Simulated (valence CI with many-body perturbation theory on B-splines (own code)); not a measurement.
**E1 line list for No70+**

Computed by configuration interaction combined with many-body perturbation theory (CI+MBPT): four valence electrons over a frozen Dirac-Fock core [Ar] 3d10, radial functions for each j: 11 s, 11 p, 9 d, 7 f, 5 g, 2 h, 1 i, with the one-electron correlation potential Σ1 (screened to all orders), the two-electron term Σ2, the three-electron term Σ3, Breit, model QED; selected single and double excitations, second order for the rest (own B-spline code, finite nucleus).

The last digits are not significant, and no measured levels were compared; by estimate large intervals hold to a few tenths of a per cent, small ones and those within an open d or f shell to about a per cent.

Lines 51 to 100 of 244 in falling wavelength, among levels below 1722.3 eV, chosen from the strongest by gf and those to the six lowest levels. Wavelengths and rates use the calculated energies. Electric multipoles are in the length gauge, E1 and E2 with the static RPA response of the core. Weak lines are less certain than strong ones. Lines between different terms over intervals too small for the method are left out, as are lines whose strength nearly cancels. The highest levels of a list are the least certain.

Levels are named by their leading jj configuration (3d3/2^4 stands for four electrons in 3d with j = 3/2), which in mixed levels can hold well under half, so a name can repeat and another be missing. Letters in brackets count levels of one name in rising energy.

| λ vac (nm) | Upper | Lower | A (s⁻¹) | log gf | Branch % |
| --- | --- | --- | --- | --- | --- |
| 6.159 | (4s 4p1/2 4p3/2 4d3/2) J=2 [d] | (4s^2 4p3/2 4d3/2) J=3 | 7.60e+10 | -0.67 | 0.3 |
| 5.762 | (4p1/2^2 4p3/2^2) J=2 | (4s 4p1/2 4p3/2^2) J=2 [a] | 4.02e+10 | -1.00 | 0.4 |
| 5.265 | (4s 4p1/2^2 4d3/2) J=1 | (4s 4p1/2^2 4p3/2) J=1 | 5.90e+10 | -1.13 | 36.8 |
| 5.222 | (4s 4p1/2 4p3/2 4d3/2) J=2 [a] | (4s 4p1/2 4p3/2^2) J=3 | 4.95e+10 | -0.99 | 2.4 |
| 5.122 | (4s 4p1/2^2 4d3/2) J=2 | (4s 4p1/2^2 4p3/2) J=1 | 1.14e+10 | -1.65 | 7.0 |
| 5.084 | (4s 4p1/2 4p3/2 4d3/2) J=2 [b] | (4s 4p1/2 4p3/2^2) J=2 [b] | 5.38e+10 | -0.98 | 0.6 |
| 4.975 | (4s^2 4p1/2 4d3/2) J=2 | (4s^2 4p1/2 4p3/2) J=2 | 5.21e+10 | -1.02 | 93.8 |
| 4.850 | (4s^2 4p1/2 4d3/2) J=2 | (4s^2 4p1/2 4p3/2) J=1 | 3.46e+09 | -2.21 | 6.2 |
| 4.813 | (4s 4p1/2^2 4d3/2) J=1 | (4s 4p1/2^2 4p3/2) J=2 | 1.74e+10 | -1.74 | 10.8 |
| 4.693 | (4s 4p1/2^2 4d3/2) J=2 | (4s 4p1/2^2 4p3/2) J=2 | 6.45e+10 | -0.97 | 39.7 |
| 4.425 | (4s^2 4p1/2 4d3/2) J=1 | (4s^2 4p1/2 4p3/2) J=2 | 2.22e+07 | -4.71 | 0.0 |
| 4.326 | (4s^2 4p1/2 4d3/2) J=1 | (4s^2 4p1/2 4p3/2) J=1 | 3.86e+10 | -1.49 | 0.2 |
| 4.134 | (4s 4p1/2^2 4d5/2) J=3 | (4s^2 4p1/2 4d3/2) J=2 | 2.89e+08 | -3.29 | 0.0 |
| 4.101 | (4s^2 4p3/2^2) J=2 | (4s^2 4p1/2 4d3/2) J=2 | 2.26e+06 | -5.55 | 0.0 |
| 4.041 | (4s 4p1/2^2 4f7/2) J=3 | (4s 4p1/2^2 4d5/2) J=2 | 4.88e+11 | -0.08 | 75.9 |
| 4.001 | (4s^2 4p1/2 4f7/2) J=3 | (4s^2 4p1/2 4d5/2) J=3 | 4.78e+10 | -1.10 | 7.5 |
| 3.994 | (4s^2 4p1/2 4f7/2) J=4 | (4s^2 4p1/2 4d5/2) J=3 | 4.96e+11 | 0.03 | 99.9 |
| 3.976 | (4s^2 4p1/2 4f7/2) J=3 | (4s^2 4p1/2 4d5/2) J=2 | 5.92e+11 | -0.01 | 92.4 |
| 3.964 | (4s 4p1/2^2 4d5/2) J=2 | (4s^2 4p1/2 4d3/2) J=2 | 1.86e+09 | -2.66 | 0.1 |
| 3.953 | (4s 4p1/2^2 4f7/2) J=4 | (4s 4p1/2^2 4d5/2) J=3 | 4.53e+11 | -0.02 | 80.3 |
| 3.545 | (4s 4p1/2 4p3/2 4d5/2) J=1 [a] | (4s 4p1/2 4p3/2^2) J=1 [b] | 2.20e+11 | -0.90 | 12.4 |
| 3.475 | (4s 4p1/2 4p3/2 4d5/2) J=2 [b] | (4s 4p1/2 4p3/2^2) J=2 [b] | 4.33e+11 | -0.41 | 9.0 |
| 3.475 | (4s^2 4p3/2^2) J=2 | (4s 4p1/2^2 4p3/2) J=1 | 1.10e+09 | -3.00 | 15.5 |
| 3.464 | (4s 4p1/2 4p3/2 4d5/2) J=2 [b] | (4s 4p1/2 4p3/2^2) J=1 [a] | 1.32e+11 | -0.92 | 2.8 |
| 3.410 | (4s 4p1/2 4p3/2 4d5/2) J=1 [b] | (4s 4p1/2 4p3/2^2) J=1 [b] | 2.66e+11 | -0.86 | 5.2 |
| 3.385 | (4s 4p1/2 4p3/2 4d5/2) J=1 [b] | (4s 4p1/2 4p3/2^2) J=2 [b] | 2.09e+11 | -0.97 | 4.1 |
| 3.381 | (4s 4p1/2 4p3/2 4d5/2) J=1 [a] | (4s 4p1/2 4p3/2^2) J=0 | 4.31e+11 | -0.65 | 24.4 |
| 3.379 | (4s 4p1/2 4p3/2 4d5/2) J=3 [a] | (4s 4p1/2 4p3/2^2) J=3 | 1.11e+11 | -0.88 | 5.5 |
| 3.377 | (4s 4p1/2^2 4d5/2) J=2 | (4s 4p1/2^2 4p3/2) J=1 | 1.03e+12 | -0.05 | 77.4 |
| 3.351 | (4s^2 4p3/2 4d5/2) J=2 | (4s^2 4p3/2^2) J=2 | 9.12e+11 | -0.11 | 96.5 |
| 3.339 | (4s^2 4p3/2^2) J=0 | (4s 4p1/2^2 4p3/2) J=1 | 2.20e+09 | -3.43 | 52.5 |
| 3.331 | (4s^2 4p1/2 4d5/2) J=2 | (4s^2 4p1/2 4p3/2) J=2 | 1.81e+11 | -0.82 | 11.9 |
| 3.324 | (4s 4p1/2 4p3/2 4d5/2) J=1 [c] | (4s 4p1/2 4p3/2^2) J=1 [b] | 2.41e+11 | -0.92 | 4.6 |
| 3.323 | (4s 4p1/2 4p3/2 4d5/2) J=2 [a] | (4s 4p1/2 4p3/2^2) J=2 [a] | 8.80e+11 | -0.14 | 35.3 |
| 3.319 | (4s 4p1/2 4p3/2 4d5/2) J=3 [b] | (4s 4p1/2 4p3/2^2) J=3 | 8.42e+11 | -0.01 | 27.5 |
| 3.318 | (4s 4p1/2 4p3/2 4d5/2) J=0 | (4s 4p1/2 4p3/2^2) J=1 [b] | 1.28e+12 | -0.67 | 36.9 |
| 3.313 | (4s^2 4p1/2 4d5/2) J=3 | (4s^2 4p1/2 4p3/2) J=2 | 1.21e+12 | 0.14 | 100.0 |
| 3.312 | (4s^2 4p1/2 4f5/2) J=2 | (4s^2 4p1/2 4d3/2) J=1 | 6.89e+11 | -0.25 | 73.2 |
| 3.305 | (4s 4p1/2 4p3/2 4d5/2) J=2 [c] | (4s 4p1/2 4p3/2^2) J=1 [b] | 2.21e+11 | -0.74 | 2.5 |
| 3.293 | (4s 4p1/2^2 4d5/2) J=3 | (4s 4p1/2^2 4p3/2) J=2 | 1.15e+12 | 0.12 | 93.1 |
| 3.289 | (4s 4p1/2 4p3/2 4d5/2) J=1 [c] | (4s 4p1/2 4p3/2^2) J=1 [a] | 1.23e+12 | -0.22 | 23.4 |
| 3.284 | (4s 4p1/2 4p3/2 4d5/2) J=0 | (4s 4p1/2 4p3/2^2) J=1 [a] | 5.70e+11 | -1.04 | 16.4 |
| 3.284 | (4s 4p1/2 4p3/2 4d5/2) J=4 [b] | (4s 4p1/2 4p3/2^2) J=3 | 7.86e+11 | 0.06 | 35.7 |
| 3.281 | (4s 4p1/2 4p3/2 4d5/2) J=2 [c] | (4s 4p1/2 4p3/2^2) J=2 [b] | 2.64e+11 | -0.67 | 3.0 |
| 3.276 | (4s^2 4p3/2 4d5/2) J=1 | (4s^2 4p3/2^2) J=0 | 1.48e+12 | -0.15 | 84.2 |
| 3.274 | (4s^2 4p1/2 4d5/2) J=2 | (4s^2 4p1/2 4p3/2) J=1 | 1.34e+12 | 0.03 | 88.1 |
| 3.272 | (4s^2 4p3/2^2) J=2 | (4s 4p1/2^2 4p3/2) J=2 | 3.91e+09 | -2.50 | 55.2 |
| 3.271 | (4s 4p1/2 4p3/2 4d5/2) J=2 [c] | (4s 4p1/2 4p3/2^2) J=1 [a] | 8.34e+11 | -0.17 | 9.4 |
| 3.267 | (4s 4p1/2 4p3/2 4d5/2) J=2 [b] | (4s 4p1/2 4p3/2^2) J=3 | 2.78e+11 | -0.65 | 5.8 |
| 3.266 | (4s 4p1/2 4p3/2 4d5/2) J=3 [d] | (4s 4p1/2 4p3/2^2) J=2 [b] | 2.02e+12 | 0.36 | 21.6 |

(1) How does gf follow from A for the line at 4.326 nm?

Results:

(1) gf = 1.4992 × (2J+1)_upper × A / σ², with σ = 2311478 cm⁻¹ and 2J+1 = 3: gf = 0.0325.

The run behind this took 3 min of wall time on one thread of Intel Xeon 6975P-C (Granite Rapids). The host was shared, so the time is rough.
